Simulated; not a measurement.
Bh, 107 electrons, occupied as [Rn] 5f14 6d3.5 7s2 7p1.5 (fractional occupations, a model configuration).

All-electron calculation, scalar-relativistic Kohn-Sham, PBE, spin-unpolarised, spherical densities, finite nucleus; Fermi nuclear charge, rms radius 5.97 fm (estimated from 0.836 A^(1/3) + 0.57 fm). Program: a radial shooting solver on a logarithmic mesh with Libxc functionals.

Energy parts (eV):
total: -1128716.35
kinetic: 1439554.20
electron-nucleus: -2958959.79
Hartree: 407694.12
exchange-correlation: -17004.88

Orbitals (lengths in bohr, moments of r in powers of bohr):
orbital	occ.	eigenvalue (eV)	<r^2>
1s	2	-169869.4	0.0001649
2s	2	-33822.17	0.002412
2p	6	-26216.16	0.002397
3s	2	-8945.271	0.01559
3p	6	-6900.562	0.01808
3d	10	-5533.735	0.01533
4s	2	-2485.778	0.06995
4p	6	-1822.640	0.08629
4d	10	-1301.823	0.09306
4f	14	-799.7937	0.08546
5s	2	-613.1826	0.2757
5p	6	-395.8920	0.3641
5d	10	-211.0005	0.4775
5f	14	-41.5761	0.8100
6s	2	-102.8346	1.231
6p	6	-48.8175	1.962
6d	3.5	-8.2715	4.888
7s	2	-10.0783	8.359
7p	1.5	-2.6320	21.00

The highest occupied level is 7p at -2.632 eV. The density falls to 0.001 e/bohr^3 at r = 5.13 bohr. Summed over all electrons, <r^2> = 101.5 bohr^2, which gives a Langevin (diamagnetic) susceptibility term of -80.4 x 10^-6 cm^3/mol. The electron density at the nucleus is 2.567e+07 e/bohr^3 (large components only).

Cost: the calculation behind this took 0.17 s on one thread (processor not recorded).
